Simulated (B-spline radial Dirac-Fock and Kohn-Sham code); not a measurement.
**Total and shell-resolved photoionisation of Th⁴⁺**

System: thorium as Th⁴⁺, configuration [Xe] 4f14 5d10 6s2 6p6.

The run's input, task.json:

```json
{"items": [{
  "Z": 90,
  "q": 4,
  "cfg": [[1, 0, 2], [2, 0, 2], [2, 1, 6], [3, 0, 2], [3, 1, 6], [3, 2, 10], [4, 0, 2], [4, 1, 6], [4, 2, 10], [4, 3, 14], [5, 0, 2], [5, 1, 6], [5, 2, 10], [6, 0, 2], [6, 1, 6]],
  "A": 232,
  "rrms": 5.7848,
  "do": ["binding", "quiet", "photo", "scan"],
  "hv": [31.9, 53.9, 57.6, 100.0, 200, 400, 600, 798.0, 1253.6, 2000, 2090.0, 3550.0, 8047.8, 9251.7, 12000.0, 40000]
}]}
```

Run with: `python xray_run.py task.json out`

These are calculated numbers from a radial finite-basis atomic code; the model is a relativistic central-field model (Hartree-Slater potential of the initial state, Latter tail, multipole expansion of the photon field, Dirac-Fock thresholds).

Computed thresholds (eV): K 109686.5, L1 20521.9, L2 19736.9, L3 16344.4, M1 5235.7, M2 4881.9, M3 4097.8, M4 3537.2, M5 3378.6, N1 1380.3, N2 1221.6, N3 1017.8, N4 762.9, N5 725.3, N6 388.8, N7 379.6, O1 342.1, O2 279.4, O3 233.1, O4 137.8, O5 130.9, P1 87.23, P2 66.48, P3 57.66.

```tsv
photon energy (eV)	total (b)	K (%)	L (%)	M (%)	N (%)	O (%)	P (%)
100	605600	–	–	–	–	–	100.0
200	624400	–	–	–	–	75.2	24.8
400	1.790e+06	–	–	–	70.0	26.6	3.4
600	4.259e+06	–	–	–	90.7	8.5	0.8
798	3.434e+06	–	–	–	91.3	8.0	0.7
1253.6	1.702e+06	–	–	–	90.2	9.1	0.7
2000	673000	–	–	–	88.1	10.9	0.9
2090	612200	–	–	–	87.9	11.1	0.9
3550	658000	–	–	71.5	24.3	3.8	0.4
8047.8	109800	–	–	76.0	19.6	3.8	0.5
9251.7	77280	–	–	75.9	19.6	3.9	0.5
12000	39770	–	–	75.8	19.6	4.1	0.6
40000	6740	–	75.1	18.6	4.9	1.1	0.2
```
